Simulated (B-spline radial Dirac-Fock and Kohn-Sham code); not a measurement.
Lr³⁺: photoemission with 502 eV photons

System: lawrencium as Lr³⁺, [Rn] 5f14.

Input file task.json (cfg lists n, l and occupation; rrms is the nuclear radius in fm):

```json
{"items": [{
  "Z": 103,
  "q": 3,
  "cfg": [[1, 0, 2], [2, 0, 2], [2, 1, 6], [3, 0, 2], [3, 1, 6], [3, 2, 10], [4, 0, 2], [4, 1, 6], [4, 2, 10], [4, 3, 14], [5, 0, 2], [5, 1, 6], [5, 2, 10], [5, 3, 14], [6, 0, 2], [6, 1, 6]],
  "A": 266,
  "rrms": 5.9465,
  "do": ["binding", "quiet", "photo"],
  "hv": [27.5, 33.2, 43.8, 139.0, 271.0, 387.0, 465.0, 502.0, 695.0, 1650.0, 1990.0, 2800.0, 5260.0, 8040.0, 33500.0, 40500.0, 58600.0, 64900.0, 75700.0, 80400.0, 117000.0, 140000.0, 142000.0, 143000.0]
}]}
```

Launch: `python xray_run.py task.json out`

The computed values come from an atomic code on a B-spline grid: independent-particle photoionisation in a Dirac-Hartree-Slater potential with a Latter tail, all multipoles, thresholds from Dirac-Fock ΔSCF. The asymmetry parameter β is from the dipole term alone. Kinetic energies are from the vacuum level.

The last column is dσ/dΩ = σ/(4π) · [1 + β P₂(cos θ)] at θ = 90° from the polarisation vector of linearly polarised light.

```csv
subshell,electrons,binding (eV),kinetic (eV),σ (kb),β,dσ/dΩ (kb/sr)
5p1/2,2,461.3,40.70,63.8,1.41,1.50
5p3/2,4,345.0,157.0,168,-0.43,16.2
5d3/2,4,211.7,290.3,89.4,-0.86,10.2
5d5/2,6,194.4,307.6,166,-0.30,15.3
5f5/2,6,44.19,457.8,210,0.15,15.4
5f7/2,8,41.62,460.4,286,0.24,20.0
6s,2,106.7,395.3,12.3,0.42,0.770
6p1/2,2,76.61,425.4,8.79,0.05,0.683
6p3/2,4,56.70,445.3,30.4,0.20,2.18
```

Branching ratios of the spin-orbit partners (statistical value in brackets): 5p 2.63 (2.00), 5d 1.86 (1.50), 5f 1.36 (1.33), 6p 3.46 (2.00).

Run: 22 s of CPU time on 1 thread of Neoverse-N1 (shared host), peak memory 0.53 GiB.
